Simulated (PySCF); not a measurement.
Someone meant to run PySCF with HF/cc-pVDZ on CuF, triplet, at the geometry of the source list (the multiplicity is a formal guess).

The PySCF input:
```python
from pyscf import gto, scf

mol = gto.Mole()
mol.atom = '''
    Cu   -0.45740000   -0.37720000   -0.61790000
    F     0.45740000    0.37720000    0.61790000
'''
mol.basis = 'cc-pvdz'
mol.spin = 2
mol.verbose = 5
mol.build()

mf = scf.UHF(mol)
mf.max_cycle = 3
mf.kernel()
```

Output, abridged:

```
  2.72725864e+00  2.72725864e+00  2.73551710e+00  2.73551710e+00
  2.94264084e+00  4.20821650e+00  4.20821650e+00  4.21267880e+00
  4.21267880e+00  4.36055958e+00  4.70560938e+00  4.70560938e+00
  4.73145388e+00  4.73145388e+00  4.82033134e+00  4.82033134e+00
  5.20174297e+00]
multiplicity <S^2> = 2.003745  2S+1 = 3.0024956
E1 = -2604.3464397712223  E2 = 785.7985851826251  Ecoul = 862.4917049021512  Exc = -76.69311971952618
cycle= 2 E= -1737.90381394873  delta_E= 0.121  |g|= 1.66  |ddm|= 1.45
  alpha mo_energy =
[-3.29064262e+02 -4.11331321e+01 -3.59507612e+01 -3.59155290e+01
 -3.59155290e+01 -2.62464028e+01 -5.34935301e+00 -3.70322244e+00
 -3.63407807e+00 -3.63407807e+00 -1.53676064e+00 -8.64206326e-01
 -8.09109613e-01 -8.09109613e-01 -7.74000013e-01 -7.74000013e-01
 -6.32362675e-01 -5.93242956e-01 -5.93242956e-01 -2.91200402e-01
  3.18471985e-02  3.18471985e-02  9.41331353e-02  1.29046916e-01
  2.56011036e-01  2.56011036e-01  3.54486631e-01  5.05111410e-01
  5.05111410e-01  5.64254989e-01  5.64254989e-01  6.68289962e-01
  1.09721253e+00  1.47933610e+00  1.52732514e+00  1.52732514e+00
  1.61528317e+00  1.61528317e+00  1.68099151e+00  2.60492810e+00
  3.04802665e+00  3.07701907e+00  3.07701907e+00  3.08508794e+00
  3.08508794e+00  4.02975189e+00  4.02975189e+00  4.03033495e+00
  4.03033495e+00  4.29519690e+00  5.07038190e+00  5.07038190e+00
  5.07678923e+00  5.07678923e+00  5.08321481e+00  5.08321481e+00
  5.36151079e+00]
  beta  mo_energy =
[-3.29061755e+02 -4.11004043e+01 -3.58973993e+01 -3.58963779e+01
 -3.58963779e+01 -2.62354797e+01 -5.26812584e+00 -3.58012663e+00
 -3.58012663e+00 -3.53310233e+00 -1.49093111e+00 -7.83747741e-01
 -7.83747741e-01 -7.33382581e-01 -7.33382581e-01 -5.81129397e-01
 -5.81129397e-01 -5.44685408e-01 -2.35219624e-02  3.99636620e-02
  7.34825407e-02  7.34825407e-02  1.29324505e-01  1.75380201e-01
  2.92399394e-01  2.92399394e-01  4.28568213e-01  5.34223939e-01
  5.34223939e-01  5.93340310e-01  5.93340310e-01  7.13996987e-01
  1.13558302e+00  1.53113207e+00  1.55305630e+00  1.55305630e+00
  1.62283175e+00  1.62283175e+00  1.71709690e+00  2.63866350e+00
  3.09595340e+00  3.09595340e+00  3.10971998e+00  3.10971998e+00
  3.19122713e+00  4.03500137e+00  4.03500137e+00  4.06152613e+00
  4.06152613e+00  4.36124725e+00  5.07938156e+00  5.07938156e+00
  5.10199343e+00  5.10199343e+00  5.16922285e+00  5.16922285e+00
  5.47519972e+00]
multiplicity <S^2> = 2.0030898  2S+1 = 3.0020592
E1 = -2584.545452448062  E2 = 765.4940520448575  Ecoul = 841.2958371915929  Exc = -75.80178514673537
cycle= 3 E= -1738.40735976333  delta_E= -0.504  |g|= 0.0892  |ddm|= 0.827
SCF not converged.
SCF energy = -1738.40735976333 after 3 cycles  <S^2> = 2.0030898  2S+1 = 3.0020592
```

Q: Why isn't this the intended calculation, and what should change?

A: max_cycle is too small for the SCF. The run doesn't converge: `SCF not converged.`. Mend: leave the default of 50.
```diff
 mf = scf.UHF(mol)
-mf.max_cycle = 3
 mf.kernel()
```
The mended run converges to -1738.42849 Eh.
